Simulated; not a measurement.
All-electron atom: Pu47+ in [Kr] 4d10 6s1 (not the ground configuration).

All-electron calculation, scalar-relativistic Kohn-Sham, PBE, spin-unpolarised, spherical densities, finite nucleus; Fermi nuclear charge, rms radius 5.8948 fm. Program: a radial shooting solver on a logarithmic mesh with Libxc functionals.

Energy parts (eV):
total: -763569.86
kinetic: 912242.39
electron-nucleus: -1833254.67
Hartree: 168258.16
exchange-correlation: -10815.74

Orbitals (lengths in bohr, moments of r in powers of bohr; r(max) is where P^2 peaks):
orbital	occ.	eigenvalue (eV)	<r>	<r^2>	r(max)
1s	2	-124397.4	0.01323	0.0002464	0.007817
2s	2	-25261.24	0.05550	0.003670	0.04674
2p	6	-21231.79	0.05200	0.003317	0.04016
3s	2	-8056.773	0.1423	0.02319	0.1321
3p	6	-6937.922	0.1466	0.02492	0.1352
3d	10	-6010.198	0.1333	0.02068	0.1106
4s	2	-3492.337	0.2917	0.09579	0.2847
4p	6	-3094.635	0.3084	0.1077	0.3012
4d	10	-2729.464	0.3088	0.1091	0.2977
6s	1	-1220.604	0.8006	0.7138	0.8476

The highest occupied level is 6s at -1220.6 eV. The density falls to 0.001 e/bohr^3 at r = 1.47 bohr.

Time and hardware: the calculation behind this took 0.09 s on one thread (processor not recorded).
